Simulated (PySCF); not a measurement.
**What settings do to a single point of Er(OH)3**

The sound run of Er(OH)3 (singlet in the valence; each metal's 4f electrons, 11 of them, lie in its core potential, out of spins and levels) uses PySCF 2.14.0, RKS BP86, Er lcecp-1-SVP with ECP57, O def2-SVP, H def2-SVP; non-relativistic Hamiltonian with scalar-relativistic core potentials where named; density fitting; no spin-orbit coupling, grid (50, 194), threshold 1e-8 Eh and 55 cycles, at the relaxed geometry:

```xyz
7

Er    0.0000    0.0000    0.1049
O     2.0321    0.0000    0.1379
H     2.9984    0.0000    0.1657
O    -1.0160    1.7598    0.1379
H    -1.4992    2.5967    0.1657
O    -1.0160   -1.7598    0.1379
H    -1.4992   -2.5967    0.1657
```

There Er1 has a Mulliken charge of 0.85 e and the dipole about the centre of mass is 0.11 D. Each run below changes one thing and starts from free metal ions and neutral atoms unless it says otherwise; with 55 cycles, smearing, a level shift and second-order steps follow where DIIS fails, and their cycles count. Energy shifts count from the sound run. On f atoms grids over 110 angular points are at least (60, 302).

```csv
change,outcome,cycles,energy shift (eV),largest force component (eV/Å),charge on Er1 (e),dipole about the centre of mass (D)
threshold 1e-05,converged,6,0.0000,0.01,0.85,0.11
"grid (99, 590)",converged,7,-0.0019,0.01,0.85,0.11
```

Question: One further run converged with energy shift (eV) 0.94, largest force component (eV/Å) 3.78, charge on Er1 (e) 0.73, dipole about the centre of mass (D) 0.09. Which change was it?
A. all coordinates × 0.94
B. start from the bare core Hamiltonian, limit 91 cycles
C. cycle limit 5

Answer: A.

Question: And the other changes listed?

Answer: 
```json
{"change": "start from the bare core Hamiltonian, limit 91 cycles", "outcome": "converged", "cycles": "13", "energy shift (eV)": "0.0000", "largest force component (eV/Å)": "0.01", "charge on Er1 (e)": "0.85", "dipole about the centre of mass (D)": "0.11"}
{"change": "cycle limit 5", "outcome": "not converged", "cycles": "5", "energy shift (eV)": "–", "largest force component (eV/Å)": "–", "charge on Er1 (e)": "–", "dipole about the centre of mass (D)": "–"}
```

Forces carry noise of the integration grid, about 0.01 to 0.03 eV/Å.

An lcecp potential fixes the number of 4f electrons, so in runs with it no electron can move into or out of that shell.

Run times: 7 timed runs behind this (inputs of 7 atoms; 1 unconverged or failed) lasted 1.1 to 45 s of wall time each (median 3.9 s), on 2 threads of Arm Neoverse V2. The hosts were shared, so the times are rough.
